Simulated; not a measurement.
`NC[SiH2]P` + NH₃ → `NCN` + `[SiH3]P`  (substitution at a C–Si bond)

Program: an electronic-structure code. Geometries: PBE0-D4/def2-TZVP. ΔE: electronic, gas phase. CBS: MP2 limit from def2 TZ/QZ plus the TZ coupled-cluster correction, frozen cores. This one scheme is used for every species. Functionals use def2-TZVPP. One conformer a species, not always the lowest.

| level | ΔE (kJ/mol) |
| --- | --- |
| PBE0 | 38.8 |
| SCS-MP2/def2-QZVPP | 44.0 |

(1) What does CCSD(T)/CBS give? (An estimate is asked.)

Largest T1 diagnostic among the species: 0.013.

Results:

(1) Computed: +46.2 kJ/mol. The listed levels differ from it by -7.4, -2.2 kJ/mol.

The D4 term adds +7.9 kJ/mol with B3LYP and +4.6 kJ/mol with PBE0; it sums over pairs of atoms, weighted by their polarisabilities, and B3LYP, whose exchange is more repulsive, gets the larger term. In def2-TZVPP, CCSD(T) changes the Hartree–Fock value by +14.8 kJ/mol (the triples alone add +1.8 kJ/mol) and MP2 changes it by +20.2 kJ/mol.

B3LYP here is the variant with VWN-RPA as its local correlation; programs differ in this.

CCSD(T)/CBS has its own doubt, a few kJ/mol and more with outer-core shells, so smaller differences from it don't rank the levels.

Wall-clock times of runs on species here (4 to 12 atoms): PBE0-D4/def2-TZVPP single point (4 runs), 0.46 to 2.4 s each on 2 to 4 threads; PBE0-D4/def2-TZVP vibrational analysis (3 runs), 7.5 to 87 s each on 2 threads. They ran on various AMD EPYC and Arm Neoverse processors (where recorded). Some hosts were shared with other jobs. The program was a development build.
